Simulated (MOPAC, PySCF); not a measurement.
[Ti(OCH3)3(Cl)], neutral singlet in the gas phase. 

Z-matrix (Å, degrees):
```
Ti
O 1 1.7764
C 2 1.4041 1 149.93
H 3 1.1064 2 109.80 1 110.43
H 3 1.1066 4 108.50 2 -120.14
H 3 1.1073 4 108.81 5 -118.28
O 1 1.7772 2 109.22 3 11.89
C 7 1.4043 1 149.49 2 129.99
H 8 1.1063 7 109.81 1 111.13
H 8 1.1066 9 108.50 7 -120.14
H 8 1.1074 9 108.81 10 -118.28
O 1 1.7774 2 109.09 3 131.26
C 12 1.4046 1 148.80 2 14.08
H 13 1.1064 12 109.79 1 109.05
H 13 1.1066 14 108.52 12 -120.13
H 13 1.1074 14 108.81 15 -118.30
Cl 1 2.2511 2 109.62 3 -108.72
```
Charge 0, multiplicity 1.

All levels are single points at this geometry (TPSS-D3(BJ)/def2-SVP); Pople sets use spherical d functions. Orbital energies aren't observables, and empty levels follow the basis.

```tsv
level	HOMO (eV)	LUMO (eV)	gap (eV)	dipole (D)	vertical IE, Delta-SCF (eV)
PBE-D3(BJ)/def2-TZVP in PySCF	-6.63	-2.26	4.37	4.17	–
TPSSh-D3(BJ)/def2-TZVP in PySCF	-7.30	-1.87	5.44	4.23	–
B3LYP/3-21G in PySCF	-7.48	-1.30	6.17	5.68	–
B3LYP/6-311+G** (LANL2DZ on Ti) in PySCF	-7.87	-1.90	5.97	4.58	–
B3LYP/LANL2DZ in PySCF	-7.69	-1.68	6.01	5.37	–
BP86/6-31G* (LANL2DZ on Ti) in PySCF	-6.61	-2.31	4.29	4.93	–
M06-2X/6-31G* (LANL2DZ on Ti) in PySCF	-9.37	-0.69	8.68	4.97	–
PBE/6-31G* (LANL2DZ on Ti) in PySCF	-6.50	-2.21	4.29	4.92	–
SVWN5/6-31G* (LANL2DZ on Ti) in PySCF	-6.61	-2.30	4.31	4.97	–
HF/3-21G in PySCF	-11.44	2.15	13.60	5.90	–
HF/6-31G* (LANL2DZ on Ti) in PySCF	-11.57	1.35	12.91	5.00	–
HF/STO-3G in PySCF	-9.02	8.78	17.80	4.50	–
PM7 in MOPAC	-10.06	0.10	10.17	4.22	–
```
